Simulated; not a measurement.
All-electron atom: Lv in [Rn] 5f14 6d10 7s2 7p2 6f2 (a chosen configuration; the ground configuration is not known). All-electron calculation, Dirac Kohn-Sham, RPBE, spin-unpolarised, spherical densities, finite nucleus; open shells are shared between the two j in proportion to 2j + 1; Fermi nuclear charge, rms radius 6.12 fm (estimated from 0.836 A^(1/3) + 0.57 fm). Program: a radial shooting solver on a logarithmic mesh with Libxc functionals.

Normalised radial functions P(r) = r R(r) (large component), r in bohr:

```
   r/bohr * 6d3/2, o 7p3/2, + 7d3/2 (the largest magnitude, 0.959, reaches the edge; | marks zero, & curves that meet)
0.0005166                             &
0.0007405                             &
 0.001061                             &
 0.001509                             &
 0.002163                             &
   0.0031                             &
 0.004444                             &
 0.006319                             &o
 0.009057                             &o
  0.01298                             +*o
  0.01846                             + &
  0.02646                             |+o*
  0.03792                             |&    *
  0.05392                            o| +     *
  0.07729                          o  |+    *
   0.1108                           o &
   0.1588                    *      + |  o
   0.2258                     *     + |   o
   0.3236                          o  | +    *
   0.4638                       o     |  +           *
   0.6595                           *+|   o
   0.9453     *                  +    |        o
    1.355  *                      +  o|
    1.927             &               |  +
    2.762          o             *    |          +
    3.958                 o          *|             +
    5.673                         o   *          +
    8.067                            o*     +
    11.56                             & +
    16.57                             &
    23.57                             &
    33.78                             &
```

6d3/2: eigenvalue -39.593 eV, 3 radial nodes at r = 0.109, 0.278, 0.641 bohr, <r> = 1.35 bohr, 90 % of the charge inside 1.97 bohr. 7p3/2: eigenvalue -11.453 eV, 5 radial nodes at r = 0.0464, 0.128, 0.282, 0.585, 1.31 bohr, <r> = 2.88 bohr, 90 % of the charge inside 4.17 bohr. 7d3/2 (empty): eigenvalue -3.057 eV, 4 radial nodes at r = 0.109, 0.277, 0.629, 1.66 bohr, <r> = 4.95 bohr, 90 % of the charge inside 7.63 bohr.

The run behind this took 0.3 s on one thread (processor not recorded).
